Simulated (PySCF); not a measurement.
**Nuclear quadrupole coupling in `N#C[C@@H]1C=C1N([SiH3])[SiH3]`**

C4H8N2Si2.
Cartesian coordinates in Å at the GFN2-xTB level; atoms count from 1:
```
atom  x, y, z in Å
N1    -2.503   -0.274    2.679
C2    -2.231    0.076    1.621
C3    -1.869    0.500    0.316
C4    -1.782   -0.516   -0.812
C5    -0.645   -0.109   -0.332
N6     0.696   -0.075   -0.252
Si7    1.572   -1.058   -1.418
Si8    1.359    1.026    0.953
H9    -2.143    1.534    0.103
H10   -2.385   -1.092   -1.466
H11    2.903   -1.234   -0.850
H12    1.611   -0.333   -2.690
H13    0.833   -2.310   -1.547
H14    2.799    0.815    0.882
H15    0.996    2.389    0.557
H16    0.779    0.669    2.243
```

Field gradients from the PBE0/pcSseg-1 density (PySCF, non-relativistic), principal values in atomic units, ordered |Vxx| ≤ |Vyy| ≤ |Vzz|:

```
atom     Vxx     Vyy      Vzz
  N1  0.4037  0.5401  -0.9438
  N6  0.0967  0.5677  -0.6644
```

**Question.** Find the asymmetry η = (Vxx − Vyy)/Vzz and the couplings χ = eQV/h (234.96 MHz × Q in barn × V in au), with Q(14N) = 0.02044 b.

**Answer.** 
| atom | environment | nucleus | η | χzz (MHz) | χxx (MHz) | χyy (MHz) |
| --- | --- | --- | --- | --- | --- | --- |
| N1 | nitrile nitrogen | 14N | 0.14 | -4.533 | 1.939 | 2.594 |
| N6 | nitrogen bridging silicon atoms | 14N | 0.71 | -3.191 | 0.464 | 2.727 |

**Question.** What is Vzz at N6 in SI units (1 au = 9.71736 × 10²¹ V/m²)?

**Answer.** -0.6644 au = -6.457 × 10²¹ V/m².

Were the hydrogens deuterons (Q(2H) = 0.00286 b), χzz would run from 106 kHz (H15, H12 and H16) to 254 kHz (H10).

Isolated species at its GFN2-xTB geometry (one conformer only). GFN2-xTB bond lengths can be off by several hundredths of an ångström, more for odd bonds, and the gradients follow them. A larger basis could move these couplings by a tenth or more.

The PBE0/pcSseg-1 NMR shielding run behind this (16 atoms in its input) took 70 s of wall time on one thread of Arm Neoverse N1, with a peak memory of 0.77 GiB. The host was shared with other jobs.
